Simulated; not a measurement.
Program: an electronic-structure code. Geometries: PBE0-D4/def2-TZVP. ΔE: electronic, gas phase. CCSD(T)/CBS is the MP2 limit (def2-TZVPP, def2-QZVPP) plus CCSD(T) − MP2 in def2-TZVPP, frozen cores. This one scheme is used for every species. Functionals use def2-TZVPP. B3LYP here is the variant with VWN-RPA as its local correlation; programs differ in this. Each species was taken in one conformer, which may not be the lowest.

`CB(O)CN` + NH₃ → `CB(N)O` + CH₃NH₂  (ligand exchange at a B–C bond)

CCSD(T)/CBS gives -26.1 kcal/mol.

Problem. Another level gave -26.6 kcal/mol. Which?
A. PBE-D4/def2-TZVPP
B. B3LYP/def2-TZVPP
C. HF/def2-TZVPP
D. r2SCAN-D4/def2-TZVPP

Solution. D. r2SCAN-D4 -26.6, B3LYP -28.2, HF/def2-TZVPP -29.7, PBE-D4 -25.6 kcal/mol.

Largest T1 diagnostic among the species: 0.011.

The D4 term adds +1.1 kcal/mol with B3LYP and +0.7 kcal/mol with PBE0; it sums over pairs of atoms, weighted by their polarisabilities, and B3LYP, whose exchange is more repulsive, gets the larger term. In def2-TZVPP, CCSD(T) changes the Hartree–Fock value by +3.5 kcal/mol (the triples alone add +0.4 kcal/mol) and MP2 changes it by +3.1 kcal/mol.

CCSD(T)/CBS has its own doubt, a few kJ/mol and more with outer-core shells, so smaller differences from it don't rank the levels.

Wall-clock times of runs on species here (4 to 13 atoms): PBE-D4/def2-TZVPP single point (4 runs), 1.1 to 2.6 s each; PBE0-D4/def2-TZVP relaxation (4 runs), 2.4 to 46 s each. They ran on 2 to 4 threads of AMD EPYC 7R13 or Arm Neoverse V1 (where recorded). Some hosts were shared, so the times are rough. The program was a development build.
